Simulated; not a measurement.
Neutral francium inside a hard spherical wall (all orbitals vanish at R), configuration held at [Rn] 7s1 and not refilled when levels cross. Method: scalar-relativistic Kohn-Sham, PBE, spin-polarised, spherical densities, point nucleus; open shells are filled with parallel spins first (spin-orbit coupling, left out, can overturn this in heavy ions); computed with a radial shooting solver on a logarithmic mesh with Libxc functionals. Eigenvalues in eV for spin up, with the zero of energy where the potential of the charges vanishes at infinity; a dash marks a level that is unbound or too diffuse for the functional's potential to be trusted. A positive occupied level is held by the wall or, in an anion where self-interaction has pushed it up, behind a barrier. The pressure on the wall is -dE/dV.

\begin{tabular}{lrrrrrrrrr}
R (bohr) & E (hartree) & kinetic (hartree) & e(5d) & e(6s) & e(6p) & e(7s) & e(7p, empty) & e(6d, empty) & pressure (GPa) \\ \hline
free & -24258.6047 & 27953.893 & -57.583 & -28.429 & -12.216 & -2.356 & -0.725 & -0.359 & 0 \\
15 & -24258.6045 & 27953.895 & -57.560 & -28.406 & -12.194 & -2.339 & -0.615 & -0.286 & 0.00149 \\
12 & -24258.6030 & 27953.907 & -57.452 & -28.300 & -12.092 & -2.248 & -0.302 & -0.107 & 0.0200 \\
10 & -24258.5977 & 27953.938 & -57.233 & -28.084 & -11.889 & -2.005 & 0.324 & 0.218 & 0.114 \\
6 & -24258.4706 & 27954.503 & -55.392 & -26.384 & -10.341 & 1.920 & 7.681 & 3.243 & 7.60 \\
5 & -24258.2554 & 27955.476 & -53.358 & -24.685 & -8.711 & 7.071 & 15.697 & 6.392 & 34.4 \\
3.5 & -24256.3669 & 27963.398 & -42.795 & -15.981 & 1.395 & 37.986 & 56.436 & 23.553 & 616 \\
3 & -24253.8117 & 27973.192 & -34.102 & -7.580 & 12.294 & 69.343 & 94.370 & 40.698 & 2010 \\
2.5 & -24247.2438 & 27997.158 & -18.723 & 10.976 & 36.766 & 133.85 & 169.33 & 76.595 & 7890 \\
2 & -24227.2899 & 28066.407 & 13.880 & 62.080 & 102.21 & 284.24 & 337.71 & 162.67 & 40700 \\
\end{tabular}

Run times: 10 timed runs behind this took 0.37 to 0.52 s of wall time each (median 0.5 s), on one thread (processor not recorded).
